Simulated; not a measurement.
The numbers below are computed, except where a source is named.
All-electron atom: Rf I in [Rn] 5f14 6d2 7s2 (the NIST ground configuration). Code: a radial shooting solver on a logarithmic mesh with Libxc functionals. Model: scalar-relativistic Kohn-Sham, Slater X-alpha with alpha = 1.025, spin-polarised, spherical densities, finite nucleus; open shells are filled with parallel spins first (spin-orbit coupling, left out, can overturn this in heavy ions); Fermi nuclear charge, rms radius 5.95 fm (estimated from 0.836 A^(1/3) + 0.57 fm).

X-ray form factor f0, the Fourier transform of the density (f0(0) = 104):

| sin(theta)/lambda (1/angstrom) | f0 (electrons) |
|---|---|
| 0.05 | 102.639 |
| 0.1 | 99.150 |
| 0.15 | 94.631 |
| 0.2 | 89.809 |
| 0.25 | 84.975 |
| 0.3 | 80.249 |
| 0.4 | 71.448 |
| 0.5 | 63.868 |
| 0.6 | 57.563 |
| 0.8 | 47.982 |
| 1 | 41.125 |
| 1.25 | 34.797 |
| 1.5 | 29.809 |
| 2 | 21.958 |

Run time: the run behind this took 0.31 s of wall time on one thread (processor not recorded).
